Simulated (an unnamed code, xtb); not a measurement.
**Two structures of C2H3FMg**

We compare X, `C=[CH][Mg][F]`, a singlet, with Y, a singlet given by its coordinates. Both are isolated molecules in the gas phase, relaxed with B3LYP-D3(BJ)/def2-SVP.

X (Å):

```json
{"atom": "C", "x (Å)": "-1.5033", "y (Å)": "-0.0937", "z (Å)": "-0.4423"}
{"atom": "C", "x (Å)": "-0.9237", "y (Å)": "1.0857", "z (Å)": "-0.7321"}
{"atom": "F", "x (Å)": "-1.8950", "y (Å)": "-1.3447", "z (Å)": "3.1571"}
{"atom": "Mg", "x (Å)": "-1.7207", "y (Å)": "-0.7799", "z (Å)": "1.4938"}
{"atom": "H", "x (Å)": "-1.8544", "y (Å)": "-0.6683", "z (Å)": "-1.3140"}
{"atom": "H", "x (Å)": "-0.8064", "y (Å)": "1.4542", "z (Å)": "-1.7620"}
{"atom": "H", "x (Å)": "-0.5272", "y (Å)": "1.7634", "z (Å)": "0.0364"}
```

Y (Å):

```xyz
7

C     1.5178    0.5014   -1.0829
C     1.4499   -0.7039   -1.2086
F     0.0795    1.6209    1.1596
Mg   -0.0191   -0.1472    0.9676
H     1.4162   -1.7698   -1.3569
H     1.5515    1.5686   -0.9342
H    -0.4782   -1.7384    1.3173
```

Close contacts (Å): C1–C2 1.21, C1–Mg4 2.64, C2–Mg4 2.68, F3–Mg4 1.78, C1–H6 1.08, C2–H5 1.08, Mg4–H7 1.69.

**Question.** Which of the two would you expect CCSD(T)/def2-TZVP electronic energies to favour?

**Answer.** Structure X; the calculation gives E(Y) − E(X) = +32.4 kcal/mol.

Level by level:

```json
{"level": "B3LYP-D3(BJ)/def2-SVP", "geometry": "B3LYP-D3(BJ)/def2-SVP", "E(Y) − E(X) (kcal/mol)": "+34.4", "departure from the last row (kcal/mol)": "+2.0", "job, with rough time for the two": "optimisation, 1.7 min"}
{"level": "HF/def2-TZVP", "geometry": "B3LYP-D3(BJ)/def2-SVP", "E(Y) − E(X) (kcal/mol)": "+29.5", "departure from the last row (kcal/mol)": "−3.0", "job, with rough time for the two": "part of the CCSD(T) run"}
{"level": "MP2/def2-TZVP", "geometry": "B3LYP-D3(BJ)/def2-SVP", "E(Y) − E(X) (kcal/mol)": "+31.8", "departure from the last row (kcal/mol)": "−0.6", "job, with rough time for the two": "part of the CCSD(T) run"}
{"level": "CCSD(T)/def2-TZVP", "geometry": "B3LYP-D3(BJ)/def2-SVP", "E(Y) − E(X) (kcal/mol)": "+32.4", "departure from the last row (kcal/mol)": "", "job, with rough time for the two": "single point, 4 min"}
```

None of the levels shown reverses the order. The largest departure from CCSD(T)/def2-TZVP is that of HF/def2-TZVP, 3.0 kcal/mol. Levels run at GFN2-xTB geometries aren't shown.

With harmonic frequencies from B3LYP-D3(BJ)/def2-SVP (ideal gas, rigid rotor, one conformer each, 298.15 K, 1 atm): the zero-point term adds −4.6 kcal/mol; ΔH is +28.5 and ΔG +27.1 kcal/mol.

The correlated steps freeze 4 core orbitals; the last core shell of Mg is correlated, in a basis made for valence electrons. Programs: unnamed code; the last row on 1 thread of AMD EPYC (Zen 3) on a shared host.
